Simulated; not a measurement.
Reactions of `[Cl][SnH]([Cl])[Cl]`.

Computed with an electronic-structure code on PBE0-D4/def2-TZVP structures; ΔE is electronic, products minus reactants. CCSD(T)/CBS is the MP2 limit (def2-TZVPP, def2-QZVPP) plus CCSD(T) − MP2 in def2-TZVPP, frozen cores. This one scheme is used for every species. DFT in def2-TZVPP. Elements past krypton have def2 core potentials. For Br, Ga, In, Sb, Se, Sn outer-core shells are correlated without core-valence functions, which leaves a few kJ/mol of doubt a bond. Scalar relativity is left out up to krypton. Each species was taken in one conformer, which may not be the lowest.

| reaction | PBE0-D4 (kcal/mol) | B2PLYP (kcal/mol) | PBE-D4 (kcal/mol) | CCSD(T)/CBS(def2) (kcal/mol) |
| --- | --- | --- | --- | --- |
| `[Cl][SnH]([Cl])[Cl]` + `[SiH3][SbH][Cl]` → `[Cl][SnH2][Cl]` + `[SiH3][Sb]([Cl])[Cl]` | 2.1 | 2.3 | 0.9 | 2.6 |
| `[Cl][SnH]([Cl])[Cl]` + `[F][SnH]([Cl])[Br]` → `[Cl][SnH]([Cl])[Br]` + `[F][SnH]([Cl])[Cl]` | 0.0 | 0.0 | 0.0 | -0.1 |
| `[Cl][SnH]([Cl])[Cl]` + `CC(C)NC(C)(C)C` → `CC(C)[NH][Sn]([Cl])([Cl])[Cl]` + `CC(C)C` | -17.6 | -19.7 | -18.2 | -19.7 |
| `[Cl][SnH]([Cl])[Cl]` + `N[SiH]([SiH3])BF` → `[SiH3][SnH]([Cl])[Cl]` + `N[SiH](Cl)BF` | -14.8 | -16.1 | -14.1 | -15.6 |
| `[Cl][SnH]([Cl])[Cl]` + `FC(F)C(F)C(F)(F)F` → `F[C](F)(F)[Sn]([Cl])([Cl])[Cl]` + `FCC(F)F` | 3.3 | 2.7 | 0.2 | 3.6 |
| `[Cl][SnH]([Cl])[Cl]` + `CS[SiH](N)F` → `C[S][SnH]([Cl])[Cl]` + `N[SiH](F)Cl` | -5.2 | -5.4 | -5.1 | -5.9 |
| `[Cl][SnH]([Cl])[Cl]` + `C#[C][In]([F])[F]` → `C#[C][SnH]([Cl])[Cl]` + `[F][In]([F])[Cl]` | -0.3 | -0.6 | 0.0 | -0.5 |
| `[Cl][SnH]([Cl])[Cl]` + `C[O][Ga]([OH])[SH]` → `[SH][SnH]([Cl])[Cl]` + `C[O][Ga]([OH])[Cl]` | -0.2 | -0.4 | 0.0 | 0.0 |
| `[Cl][SnH]([Cl])[Cl]` + `BrCCBr` → `[Cl][Sn]([Cl])([Cl])[Br]` + `CCBr` | -34.4 | -34.2 | -33.5 | -34.9 |
| `[Cl][SnH]([Cl])[Cl]` + H₂Se → `[Cl][SnH]([Cl])[SeH]` + HCl | 0.8 | 1.8 | 0.7 | 0.7 |

Largest T1 diagnostic: 0.017, for `C#[C][In]([F])[F]`.

Wall-clock times of runs on species here (2 to 25 atoms): PBE-D4/def2-TZVPP single point (31 runs), 0.25 to 7 s each on 2 to 6 threads, plus one NVIDIA H100 GPU for 4 of the runs; PBE0-D4/def2-TZVP vibrational analysis (24 runs), 1.5 s to 7 min each on 2 to 4 threads, plus one NVIDIA H100 GPU for 5 of the runs. They ran on various AMD EPYC, Arm Neoverse and Intel Xeon processors (where recorded). Some hosts and some GPUs were shared with other jobs. The program was a development build.
